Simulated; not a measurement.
**Nudged elastic band run: C2H9NSi**

input.yaml

```yaml
crystal:
  periodic: [false, false, false]
  atoms:
    - { symbol: Si, position_ang: [0.277674, 0.001555, -0.026519] }
    - { symbol: "N", position_ang: [0.722801, -0.239753, 1.664328] }
    - { symbol: H, position_ang: [-0.035627, -0.40483, 2.334626] }
    - { symbol: H, position_ang: [1.376379, 0.435154, 2.072879] }
    - { symbol: H, position_ang: [1.585557, 0.134473, -0.769682] }
    - { symbol: C, position_ang: [-0.764874, 1.555369, -0.401516] }
    - { symbol: H, position_ang: [-1.74986, 1.519714, 0.11124] }
    - { symbol: H, position_ang: [-0.24401, 2.477697, -0.067911] }
    - { symbol: H, position_ang: [-0.958064, 1.655132, -1.491288] }
    - { symbol: C, position_ang: [-0.663661, -1.541058, -0.607043] }
    - { symbol: H, position_ang: [-1.61824, -1.661754, -0.051512] }
    - { symbol: H, position_ang: [-0.913992, -1.475205, -1.686408] }
    - { symbol: H, position_ang: [-0.059083, -2.456593, -0.445297] }
basis:
  gaussian: { orbitals: def2-SVP }
hamiltonian:
  xc: revpbe
neb:
  order_check: false
  images: 7
  f_tol: 0.03
  max_iterations: 6
  final_atoms:
    - { symbol: Si, position_ang: [0.40106062, 0.11344991, -0.88000768] }
    - { symbol: "N", position_ang: [1.07547085, -0.01414535, 1.11298705] }
    - { symbol: H, position_ang: [0.31826396, -0.12410276, 1.8106353] }
    - { symbol: H, position_ang: [1.60648803, 0.8327226, 1.3631623] }
    - { symbol: H, position_ang: [1.71856534, -0.81158253, 1.22407267] }
    - { symbol: C, position_ang: [-0.90487641, 1.49293719, -0.39844938] }
    - { symbol: H, position_ang: [-1.58497213, 1.63505195, -1.26842534] }
    - { symbol: H, position_ang: [-1.5550836, 1.25651297, 0.47725086] }
    - { symbol: H, position_ang: [-0.42890893, 2.48319849, -0.22307939] }
    - { symbol: C, position_ang: [-0.73658026, -1.46498273, -0.65026594] }
    - { symbol: H, position_ang: [-1.40216393, -1.45386548, 0.24548786] }
    - { symbol: H, position_ang: [-1.4027024, -1.53525666, -1.5395203] }
    - { symbol: H, position_ang: [-0.14956115, -2.41003658, -0.637951] }
  initial_path:
    images:
      - { positions_ang: [[0.277674, 0.001555, -0.026519], [0.722801, -0.239753, 1.664328], [-0.035627, -0.40483, 2.334626], [1.376379, 0.435154, 2.072879], [1.585557, 0.134473, -0.769682], [-0.764874, 1.555369, -0.401516], [-1.74986, 1.519714, 0.11124], [-0.24401, 2.477697, -0.067911], [-0.958064, 1.655132, -1.491288], [-0.663661, -1.541058, -0.607043], [-1.61824, -1.661754, -0.051512], [-0.913992, -1.475205, -1.686408], [-0.059083, -2.456593, -0.445297]] }
      - { positions_ang: [[0.2083308, 0.00102224, -0.01952218], [0.82413167, -0.18030041, 1.66756273], [0.03507914, -0.3713285, 2.30145992], [1.53288685, 0.3932994, 2.10779701], [1.59730123, 0.09982499, -0.50126133], [-0.79192003, 1.54824663, -0.45810274], [-1.79356724, 1.45866557, -0.1362365], [-0.39744858, 2.43630398, -0.01179371], [-0.80757176, 1.71675359, -1.50242216], [-0.71777063, -1.53702138, -0.61168544], [-1.56022646, -1.75504589, 0.01647038], [-1.09418996, -1.41416102, -1.61097497], [-0.08003503, -2.39635819, -0.60539401]] }
      - { positions_ang: [[0.13898759, 0.00048948, -0.01252536], [0.92546235, -0.12084782, 1.67079746], [0.10578527, -0.33782701, 2.26829385], [1.6893947, 0.35144479, 2.14271502], [1.60904546, 0.06517699, -0.23284066], [-0.81896606, 1.54112425, -0.51468947], [-1.83727449, 1.39761713, -0.383713], [-0.55088717, 2.39491095, 0.04432357], [-0.65707951, 1.77837518, -1.51355633], [-0.77188026, -1.53298477, -0.61632788], [-1.50221292, -1.84833777, 0.08445277], [-1.27438792, -1.35311704, -1.53554194], [-0.10098705, -2.33612337, -0.76549102]] }
      - { positions_ang: [[0.06964439, -4.328e-05, -0.00552854], [1.02679302, -0.06139524, 1.67403219], [0.17649141, -0.30432551, 2.23512777], [1.84590255, 0.30959019, 2.17763304], [1.62078969, 0.03052898, 0.03558], [-0.8460121, 1.53400188, -0.57127621], [-1.88098173, 1.3365687, -0.6311895], [-0.70432575, 2.35351793, 0.10044086], [-0.50658727, 1.83999677, -1.52469049], [-0.82598989, -1.52894815, -0.62097033], [-1.44419938, -1.94162966, 0.15243515], [-1.45458587, -1.29207306, -1.4601089], [-0.12193908, -2.27588856, -0.92558803]] }
      - { positions_ang: [[0.00030119, -0.00057604, 0.00146828], [1.1281237, -0.00194265, 1.67726692], [0.24719754, -0.27082401, 2.2019617], [2.0024104, 0.26773559, 2.21255105], [1.63253392, -0.00411902, 0.30400067], [-0.87305813, 1.52687951, -0.62786294], [-1.92468897, 1.27552027, -0.878666], [-0.85776433, 2.3121249, 0.15655814], [-0.35609503, 1.90161836, -1.53582466], [-0.88009952, -1.52491154, -0.62561277], [-1.38618583, -2.03492154, 0.22041754], [-1.63478383, -1.23102908, -1.38467587], [-0.1428911, -2.21565374, -1.08568504]] }
      - { positions_ang: [[0.10049105, 0.02793045, -0.21890071], [1.11496049, -0.00499333, 1.53619695], [0.26496415, -0.2341437, 2.1041301], [1.90342981, 0.40898234, 2.00020386], [1.65404178, -0.2059849, 0.53401867], [-0.8810127, 1.51839393, -0.57050955], [-1.83975976, 1.36540319, -0.97610584], [-1.03209415, 2.04822192, 0.23673132], [-0.3742985, 2.04701339, -1.20763834], [-0.8442197, -1.50992933, -0.63177606], [-1.39018036, -1.88965753, 0.22668512], [-1.57676347, -1.30708597, -1.42338698], [-0.14455861, -2.26424945, -0.97375153]] }
      - { positions_ang: [[0.2006809, 0.05643693, -0.4392697], [1.10179727, -0.008044, 1.39512698], [0.28273075, -0.19746339, 2.0062985], [1.80444921, 0.55022909, 1.78785668], [1.67554963, -0.40785078, 0.76403667], [-0.88896727, 1.50990835, -0.51315616], [-1.75483055, 1.45528611, -1.07354567], [-1.20642397, 1.78431894, 0.3169045], [-0.39250198, 2.19240842, -0.87945202], [-0.80833989, -1.49494713, -0.63793936], [-1.39417488, -1.74439351, 0.2329527], [-1.51874311, -1.38314287, -1.46209809], [-0.14622612, -2.31284516, -0.86181802]] }
      - { positions_ang: [[0.30087076, 0.08494342, -0.65963869], [1.08863406, -0.01109468, 1.25405701], [0.30049735, -0.16078308, 1.9084669], [1.70546862, 0.69147585, 1.57550949], [1.69705749, -0.60971666, 0.99405467], [-0.89692184, 1.50142277, -0.45580277], [-1.66990134, 1.54516903, -1.17098551], [-1.38075378, 1.52041596, 0.39707768], [-0.41070545, 2.33780345, -0.5512657], [-0.77246007, -1.47996493, -0.64410265], [-1.39816941, -1.5991295, 0.23922028], [-1.46072276, -1.45919977, -1.50080919], [-0.14789364, -2.36144087, -0.74988451]] }
      - { positions_ang: [[0.40106062, 0.11344991, -0.88000768], [1.07547085, -0.01414535, 1.11298705], [0.31826396, -0.12410276, 1.8106353], [1.60648803, 0.8327226, 1.3631623], [1.71856534, -0.81158253, 1.22407267], [-0.90487641, 1.49293719, -0.39844938], [-1.58497213, 1.63505195, -1.26842534], [-1.5550836, 1.25651297, 0.47725086], [-0.42890893, 2.48319849, -0.22307939], [-0.73658026, -1.46498273, -0.65026594], [-1.40216393, -1.45386548, 0.24548786], [-1.4027024, -1.53525666, -1.5395203], [-0.14956115, -2.41003658, -0.637951]] }
```

Launched with:

```bash
$ dft run input.yaml --threads 2 --pin off --max-ram 3072MiB --backend cpu --events-out ev --progress --plain --runs-dir out
```

Output, in part (warnings, iteration lines):

```
NEB end point (image 0): max|allowed force component| = 2.111e-2 eV/Å (the criterion of neb.relax_end_points is 1.000e-2)
NEB end point (image 8): max|allowed force component| = 1.519e-2 eV/Å (the criterion of neb.relax_end_points is 1.000e-2)
NEB iter   1: max|band force component| = 8.894e0 eV/Å  barrier→ = 5.8774 eV  barrier← = 4.2563 eV  Δτ_max = 0.2000 Å  (253 SCF iters)
NEB iter   2: max|band force component| = 3.335e0 eV/Å  barrier→ = 3.5545 eV  barrier← = 1.9334 eV  Δτ_max = 0.2000 Å  (227 SCF iters)
NEB iter   3: max|band force component| = 1.977e0 eV/Å  barrier→ = 2.9770 eV  barrier← = 1.3560 eV  Δτ_max = 0.1978 Å  (215 SCF iters)
NEB iter   4: max|band force component| = 1.256e0 eV/Å  barrier→ = 2.6796 eV  barrier← = 1.0585 eV  Δτ_max = 0.1991 Å  (196 SCF iters)
NEB iter   5: max|band force component| = 9.206e-1 eV/Å  barrier→ = 2.3810 eV  barrier← = 0.7599 eV  Δτ_max = 0.2000 Å  (211 SCF iters)
NEB iter   6: max|band force component| = 2.158e0 eV/Å  barrier→ = 2.9231 eV  barrier← = 1.3020 eV  Δτ_max = 0.0993 Å  (204 SCF iters)
Error: NEB band did not converge after 6 iterations: max|band force component| = 2.16e0 eV/Å (threshold 3.0e-2); raise `neb.max_iterations` in a new run, which can start from the last band evaluated (`neb.initial_path`, with `crystal.atoms` and `neb.final_atoms` set to its first and last images), …
```

It did not converge within its limit. The band didn't meet its force threshold, so its energies are provisional: the largest band force was still 2.16 eV/Å, and over the last iterations the top moved between 2.38 and 2.92 eV. The orbitals stay closed-shell, which can raise the energy where a bond breaks towards radicals; this wasn't checked here.

Final band (atoms are numbered from 1 in the order of the input):

```
image  path coordinate (Å)  energy (kJ/mol)  Si1–H5 (Å)  N2–H5 (Å)
    0                 0.00              0.0        1.51       2.61
    1                 0.69              2.1        1.51       2.59
    2                 1.39             17.5        1.50       2.45
    3                 2.08            104.1        1.50       2.16
    4                 2.78            282.0        1.62       1.60
    5                 3.58            193.0        2.23       0.97
    6                 4.42            164.0        2.65       1.03
    7                 5.25            159.7        2.65       1.03
    8                 6.09            156.4        2.65       1.03
```

Run time: 65 s on 2 threads of Arm Neoverse V2 (shared host), peak memory 0.14 GiB.
